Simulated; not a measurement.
Species: K11+. Configuration: [He] 2s2 2p4.

Method: non-relativistic Kohn-Sham, LDA (Slater exchange, VWN5 correlation), spin-unpolarised, spherical densities, point nucleus; computed with a radial shooting solver on a logarithmic mesh with Libxc functionals.

Energy parts (hartree):
part                       energy
total                  -530.29918
kinetic                 529.72160
electron-nucleus      -1153.28233
Hartree                 115.40737
exchange-correlation    -22.14582

Orbitals (lengths in bohr, moments of r in powers of bohr):
| orbital | occ. | eigenvalue (hartree) | <1/r> |
|---|---|---|---|
| 1s | 2 | -142.3088 | 18.52 |
| 2s | 2 | -24.37425 | 3.979 |
| 2p | 4 | -22.17879 | 3.923 |

The highest occupied level is 2p at -603.52 eV. For comparison, the ionisation energy in NIST's Atomic Spectra Database is 631 eV (semi-empirical). In exact Kohn-Sham theory the highest level is minus the ionisation energy, but local and semilocal functionals leave it too shallow, through self-interaction and a potential that decays too fast; potentials with the right tail come closer. Summed over all electrons, <r^2> = 0.8581 bohr^2, which gives a Langevin (diamagnetic) susceptibility term of -0.68 x 10^-6 cm^3/mol.

Beside tabulated values, note that spin-unpolarised runs miss the spin-polarisation part of the exchange energy of open shells.

The run behind this took 0.05 s of wall time on one thread (processor not recorded).
